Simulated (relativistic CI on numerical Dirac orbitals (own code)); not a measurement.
## Sg⁹²⁺: computed level list

Computed by Dirac-Coulomb-Breit CI, separate exchange-only KLI orbitals for each configuration, model QED, unscaled Slater integrals (own radial code, finite nucleus).

CI space (outside the closed core [Ne]): 3s²3p², 3s²3p3d, 3s3p³, 3s²3d², 3p⁴, 3s3p²3d, 3p²3d², 3s3p3d², 3p³3d, 3s²3d4s, 3s²3p4s, 3s²3d4p, 3s²3p4p, 3s3p3d4s, 3p³4s, 3s²3p4d, 3s3p3d4p, 3s²3p4f, 3p³4p, 3s3p²4s, 3p²3d4s, 3s3p²4p, 3p²3d4p, 3s3p²4d, 3s²4s², 3s3p²4f, 3s²3p5s, 3s²4s4p, 3s²3p5p, 3s²3p5d, 3s²4p², 3s²3p5f, 3s²3p5g, 3s3p4s², 3s3p4s4p, 3s²3p6s. Levels of other configurations are missing.

The lowest level is 3s²3p² ³P0, with 67 % of that term; Hund's rules for 3s²3p² give ³P with J = 0, in agreement.

```
No.  Configuration  Term  J  E (10³ cm⁻¹)    %  Next component (%)  Landé g        jj configuration (%)
  1         3s²3p²    ³P  0           0.0   67               33 ¹S                        3p1/2^2 (100)
  2         3s²3p²    ³P  1       17630.2  100                        1.473           3p1/2 3p3/2 (100)
  3         3s²3p²    ¹D  2       17731.8   66               34 ³P    1.134           3p1/2 3p3/2 (100)
  4          3s3p³   ³P°  2       20139.6   47              23 ⁵S°    1.451               3s 3p3/2 (96)
  5          3s3p³   ¹P°  1       20399.6   21              20 ³D°    1.016               3s 3p3/2 (67)
  6        3s²3p3d   ³F°  2       20419.5   72              19 ¹D°    0.756            3p1/2 3d3/2 (96)
  7        3s²3p3d   ³D°  1       21141.2   34              22 ¹P°    0.916            3p1/2 3d3/2 (67)
  8        3s3p²3d    ³D  1       23001.2   49               33 ⁵F    0.460      3s 3p1/2^2 3d3/2 (100)
  9        3s3p²3d    ³D  2       23105.0   30               17 ³F    1.078      3s 3p1/2^2 3d3/2 (100)
 10        3s²3p3d   ³P°  2       24101.5   48              35 ³D°    1.264            3p1/2 3d5/2 (99)
 11        3s²3p3d   ³F°  3       24137.6   46              31 ¹F°    1.081           3p1/2 3d5/2 (100)
 12        3s3p²3d    ³D  3       26626.3   39               16 ⁵D    1.309      3s 3p1/2^2 3d5/2 (100)
 13        3s3p²3d    ³D  2       26824.2   27               24 ³F    1.031      3s 3p1/2^2 3d5/2 (100)
 14         3s²3p²    ³P  2       35486.9   66               33 ¹D    1.300                3p3/2^2 (99)
 15         3s²3p²    ¹S  0       35748.1   66               32 ³P                         3p3/2^2 (99)
 16          3s3p³   ³D°  2       37605.7   50              43 ⁵S°    1.487       3s 3p1/2 3p3/2^2 (93)
 17          3s3p³   ³D°  3       37864.5   94       3 3s²3p3d ³F°    1.287       3s 3p1/2 3p3/2^2 (94)
 18          3s3p³   ³P°  0       37947.2   74      25 3s²3p3d ³P°                3s 3p1/2 3p3/2^2 (74)
 19          3s3p³   ¹D°  2       38096.4   43      22 3s²3p3d ³D°    1.107       3s 3p1/2 3p3/2^2 (56)
 20          3s3p³   ³P°  1       38145.1   21      21 3s²3p3d ³P°    1.210       3s 3p1/2 3p3/2^2 (63)
 21          3s3p³   ³P°  1       38368.1   36              25 ³S°    1.301       3s 3p1/2 3p3/2^2 (99)
 22        3s²3p3d   ³F°  3       38561.9   49              38 ¹F°    1.053            3p3/2 3d3/2 (94)
 23        3s²3p3d   ³P°  0       38733.8   74        25 3s3p³ ³P°                     3p3/2 3d3/2 (74)
 24        3s²3p3d   ³P°  1       38742.0   34              25 ³D°    1.134            3p3/2 3d3/2 (63)
 25          3s3p³   ¹D°  2       38772.8   34      27 3s²3p3d ³D°    1.038            3p3/2 3d3/2 (50)
 26        3s3p²3d    ⁵F  2       40261.5   37               23 ³F    1.063   3s 3p1/2 3p3/2 3d3/2 (90)
 27        3s3p²3d    ⁵D  0       40319.3   77               17 ³P            3s 3p1/2 3p3/2 3d3/2 (97)
 28        3s3p²3d    ⁵D  1       40344.9   47               24 ⁵F    1.073  3s 3p1/2 3p3/2 3d3/2 (100)
 29        3s3p²3d    ⁵F  3       40421.5   39               36 ³F    1.091  3s 3p1/2 3p3/2 3d3/2 (100)
 30        3s3p²3d    ³G  4       40648.6   33               27 ³F    1.110   3s 3p1/2 3p3/2 3d3/2 (99)
 31            3p⁴    ³P  2       40688.6   31               16 ¹D    1.252   3s 3p1/2 3p3/2 3d3/2 (51)
 32        3s3p²3d    ³F  2       40797.5   48        12 3s²3d² ³F    0.898   3s 3p1/2 3p3/2 3d3/2 (81)
 33            3p⁴    ¹S  0       40896.3   34       26 3s3p²3d ³P                         3p3/2^2 (51)
 34        3s3p²3d    ¹F  3       40944.7   26               24 ³D    1.084  3s 3p1/2 3p3/2 3d3/2 (100)
 35        3s3p²3d    ³D  1       41018.3   22               20 ³P    1.212  3s 3p1/2 3p3/2 3d3/2 (100)
 36        3s3p²3d    ³G  3       41041.4   27               26 ³F    1.057   3s 3p1/2 3p3/2 3d3/2 (99)
 37        3s3p²3d    ³D  1       41059.2   40               19 ⁵P    1.152  3s 3p1/2 3p3/2 3d3/2 (100)
 38        3s3p²3d    ³D  2       41134.5   24               13 ³F    1.208   3s 3p1/2 3p3/2 3d3/2 (80)
 39         3s²3d²    ³F  2       41385.3   23       20 3s3p²3d ³F    0.982   3s 3p1/2 3p3/2 3d3/2 (46)
 40        3s3p²3d    ³D  1       41457.5   35               28 ¹P    0.992   3s 3p1/2 3p3/2 3d3/2 (99)
 41         3s²3d²    ³P  0       41499.3   25           25 3p⁴ ¹S                         3d3/2^2 (39)
 42        3s²3p3d   ³F°  4       41664.2   99                        1.221            3p3/2 3d5/2 (99)
 43        3s²3p3d   ¹D°  2       41807.2   45              43 ³P°    1.191            3p3/2 3d5/2 (99)
 44         3s²3d²    ³F  2       41889.3   31       17 3s3p²3d ³F    0.898   3s 3p1/2 3p3/2 3d3/2 (50)
 45        3s²3p3d   ³D°  3       42043.4   68              29 ¹F°    1.202            3p3/2 3d5/2 (98)
 46        3s²3p3d   ¹P°  1       42196.9   61              28 ³P°    1.064            3p3/2 3d5/2 (99)
 47        3s3p²3d    ³P  0       42220.0   34        33 3s²3d² ³P                         3d3/2^2 (52)
 48        3s3p3d²   ⁵G°  2       43153.9   34              27 ³F°    0.685       3s 3p1/2 3d3/2^2 (76)
 49          3p³3d   ³P°  0       43443.6   41      22 3s3p3d² ³P°                     3p3/2 3d3/2 (62)
 50        3s3p3d²   ³G°  3       43455.2   22              18 ³F°    0.967       3s 3p1/2 3d3/2^2 (76)
 51          3p³3d   ³D°  2       43494.0   18      17 3s3p3d² ⁵G°    0.860            3p3/2 3d3/2 (56)
 52          3p³3d   ³D°  1       43566.2   29              22 ³P°    0.996            3p3/2 3d3/2 (79)
 53          3p³3d   ³F°  3       43716.8   20              17 ¹F°    1.025            3p3/2 3d3/2 (75)
 54        3s3p²3d    ⁵D  4       43732.2   45               35 ⁵F    1.358   3s 3p1/2 3p3/2 3d5/2 (99)
 55        3s3p²3d    ³P  2       44003.9   33               17 ⁵P    1.338   3s 3p1/2 3p3/2 3d5/2 (96)
 56        3s3p²3d    ³G  5       44022.6   65               35 ⁵F    1.238  3s 3p1/2 3p3/2 3d5/2 (100)
 57        3s3p3d²   ³D°  1       44032.1   32              20 ⁵F°    0.816       3s 3p1/2 3d3/2^2 (98)
 58        3s3p3d²   ³P°  0       44066.0   33              28 ⁵D°                3s 3p1/2 3d3/2^2 (63)
 59        3s3p²3d    ³F  3       44123.1   36               35 ⁵P    1.308   3s 3p1/2 3p3/2 3d5/2 (98)
 60        3s3p3d²   ³D°  1       44146.7   22              21 ³P°    1.044       3s 3p1/2 3d3/2^2 (82)
 61        3s3p3d²   ³D°  2       44200.9   24              13 ⁵F°    1.098       3s 3p1/2 3d3/2^2 (80)
 62        3s3p²3d    ³D  3       44254.1   60               11 ³F    1.246   3s 3p1/2 3p3/2 3d5/2 (95)
 63        3s3p²3d    ³P  1       44300.9   32               30 ³D    1.159   3s 3p1/2 3p3/2 3d5/2 (99)
 64        3s3p²3d    ³F  4       44315.7   42               32 ¹G    1.149   3s 3p1/2 3p3/2 3d5/2 (95)
 65        3s3p²3d    ¹D  2       44367.2   34               23 ³P    1.090   3s 3p1/2 3p3/2 3d5/2 (97)
 66        3s3p²3d    ³D  3       44423.5   34        19 3s²3d² ³F    1.150   3s 3p1/2 3p3/2 3d5/2 (80)
 67        3s3p²3d    ³F  4       44449.4   53               20 ³G    1.144   3s 3p1/2 3p3/2 3d5/2 (82)
 68        3s3p²3d    ³D  1       44484.6   26               25 ³P    1.109   3s 3p1/2 3p3/2 3d5/2 (80)
 69        3s3p²3d    ³P  2       44631.8   20               16 ³D    1.162   3s 3p1/2 3p3/2 3d5/2 (67)
 70        3s3p²3d    ³F  3       44659.2   28               28 ¹F    1.124   3s 3p1/2 3p3/2 3d5/2 (81)
```

Energies count from the lowest computed level; ° marks odd parity. Filled j subshells are mostly left out of the jj labels.

The mean weight of the leading LS term, summed over parents, in these 70 levels is 43 %, and that of the leading jj configuration (from the same eigenvectors) 85 %, so jj coupling describes them better and the LS labels are nominal.

At this charge energies of transitions that change n are usually good to better than 1 %, and those within a shell (Δn = 0) to a few per cent.

LS names give the leading component of a level, which can be under half, so a name can repeat, a term be missing and a line seem to break the LS rules.

Run time: the calculation behind this took 2.5 s on one thread (processor not recorded).
